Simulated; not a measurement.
Values are calculated unless marked as measured or tabulated.
The neptunium ion Np24+, configuration [Xe] 4f14 5d1.

Level of theory: scalar-relativistic Kohn-Sham, PBE, spin-polarised, spherical densities, finite nucleus; open shells are filled with parallel spins first (spin-orbit coupling, left out, can overturn this in heavy ions); Fermi nuclear charge, rms radius 5.7436 fm (a radial shooting solver on a logarithmic mesh with Libxc functionals).

Energy parts (hartree):
total: -28531.1616
kinetic: 33697.8175
electron-nucleus: -70834.2103
Hartree: 9063.2337
exchange-correlation: -458.0024

Orbitals (lengths in bohr, moments of r in powers of bohr; <r^-3> diverges for s and p1/2; r(90%) holds 90 % of the orbital's charge):
orbital  occ.  eigenvalue (hartree)  <r^-3>  r(90%)      <r>
1s up       1             -4395.921       -  0.0249  0.01344
1s down     1             -4395.921       -  0.0249  0.01344
2s up       1             -843.1703       -  0.0881  0.05640
2s down     1             -843.1593       -  0.0881  0.05640
2p up       3             -702.1400   49750  0.0862  0.05268
2p down     3             -702.1306   49750  0.0862  0.05268
3s up       1             -229.5670       -   0.214   0.1454
3s down     1             -229.5623       -   0.214   0.1454
3p up       3             -190.4786   12140   0.224   0.1498
3p down     3             -190.4734   12140   0.224   0.1498
3d up       5             -157.0790    1337   0.211   0.1363
3d down     5             -157.0707    1337   0.211   0.1363
4s up       1             -74.27861       -   0.448   0.3135
4s down     1             -74.26862       -   0.448   0.3135
4p up       3             -61.43588    3247   0.486   0.3374
4p down     3             -61.42632    3247   0.486   0.3374
4d up       5             -48.70219   328.8   0.514   0.3485
4d down     5             -48.69053   328.8   0.514   0.3484
4f up       7             -35.31828   74.84   0.524   0.3404
4f down     7             -35.30557   74.88   0.523   0.3402
5s up       1             -31.43951       -   0.869   0.6224
5s down     1             -31.37994       -   0.869   0.6219
5p up       3             -27.03565   932.0   0.954   0.6809
5p down     3             -26.96762   934.5   0.954   0.6805
5d up       1             -22.30116   90.20    1.05   0.7441
5d down     0             -22.23043   90.31    1.05   0.7441
6s up       0             -17.38128       -    1.48    1.074
6s down     0             -17.33776       -    1.48    1.074
6p up       0             -15.46526   386.9    1.61    1.166
6p down     0             -15.42457   386.7    1.61    1.166

The highest occupied level is 5d up at -606.85 eV. The density falls to 0.001 e/bohr^3 at r = 1.59 bohr. The electron density at the nucleus is 7.466e+06 e/bohr^3 (large components only). Spin moment in Bohr magnetons: 1. For comparison, the ionisation energy in NIST's Atomic Spectra Database is 626 eV (theoretical). In exact Kohn-Sham theory the highest level is minus the ionisation energy; the functional's error, spin-orbit coupling or QED terms that a run lacks, the filling of open shells and the uncertainty of a tabulated value can all part the two.

Time and hardware: the calculation behind this needed 0.25 s (wall time) on one thread (processor not recorded).
